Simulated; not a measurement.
Problem. The mean radii <r> (bohr) of the occupied orbitals of an atom or ion are listed with their occupations. Calculated with a radial shooting solver on a logarithmic mesh with Libxc functionals: scalar-relativistic Kohn-Sham, PBE, spin-polarised, spherical densities, point nucleus.

| orbital | occ. | <r> |
|---|---|---|
| 1s down | 1 | 0.01176 |
| 1s up | 1 | 0.01176 |
| 2s up | 1 | 0.04938 |
| 2s down | 1 | 0.04938 |
| 2p up | 3 | 0.04751 |
| 2p down | 3 | 0.04751 |
| 3s up | 1 | 0.1278 |
| 3s down | 1 | 0.1278 |
| 3p up | 3 | 0.1346 |
| 3p down | 3 | 0.1346 |
| 3d up | 5 | 0.1231 |
| 3d down | 5 | 0.1231 |
| 4s up | 1 | 0.2743 |
| 4s down | 1 | 0.2743 |
| 4p up | 3 | 0.3003 |
| 4p down | 3 | 0.3003 |
| 4d up | 5 | 0.3102 |
| 4d down | 5 | 0.3102 |
| 4f up | 7 | 0.2995 |
| 4f down | 7 | 0.2995 |
| 5s up | 1 | 0.5553 |
| 5s down | 1 | 0.5551 |
| 5p up | 3 | 0.6322 |
| 5p down | 3 | 0.6320 |
| 5d up | 5 | 0.7295 |
| 5d down | 5 | 0.7293 |
| 6s up | 1 | 1.226 |
| 6s down | 1 | 1.228 |
| 6p up | 3 | 1.585 |
| 6p down | 3 | 1.590 |
| 5f up | 7 | 1.087 |
| 5f down | 6 | 1.094 |
| 7s up | 1 | 3.797 |
| 7s down | 1 | 3.815 |

Name the element and its charge. Open shells, if any, are filled with parallel spins first.

Solution. Z = 101, mendelevium, charge 0: Md in [Rn] 5f13 7s2. The 1s radius gives Z: for a bare nucleus <r> = (2 gamma + 1)/(2Z) with gamma = sqrt(1 - (Z/c)^2), 0.01164 bohr for Z = 101, and screening makes it slightly larger (0.01176 here). The occupations add up to 101, and the charge is Z minus that.

Cost: the calculation behind this needed 2.9 s of wall time on one thread (processor not recorded).
